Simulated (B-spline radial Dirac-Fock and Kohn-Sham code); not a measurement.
# Binding energies of Hs¹⁰⁰⁺

System: Hs¹⁰⁰⁺ in the configuration [He] 2s2 2p4 (predicted ground configuration); nuclear rms radius 5.9666 fm (A = 269).

Method: Dirac-Fock energy differences between relaxed states, corrected for Breit and QED terms. Computed with a radial atomic solver. Electron correlation is not included. Energies are counted from the vacuum level.

All terms are in eV, carry their sign (relaxation lowers the binding energy) and add up to the binding energy; ⟨r⟩ is the mean radius of the orbital in the initial state.

```
subshell  −ε (Koopmans)  relaxation    Gaunt  retardation      QED  binding energy  ⟨r⟩ (bohr)
       K       187823.2      -26.65  -810.52        53.70  -465.56        186574.2       0.010
      L1        47051.9       -2.90  -105.89         8.04   -90.74         46860.4       0.042
    L2,3        40208.3       -3.01  -119.13        23.44   -16.51         40093.1       0.045
```

For the deepest level, K (1s), the Breit terms make up -0.406 % of the binding energy, QED -0.250 % and orbital relaxation -0.014 %.

Going to the tabulated ground configuration of the next ion removes an electron from L2,3 (2p), computed at 40093.1 eV. NIST lists 37000 ± 500 eV as the ionisation energy of this species (theoretical), -3093.13 eV from the computed value. Where a p, d or f shell is open in either ion the computed value averages over both j values and all terms, while the table refers to the lowest levels; that difference holds spin-orbit splitting (largest in heavy or highly charged ions), term energies where several electrons share open shells, and correlation, and it can reach 10 % or more.
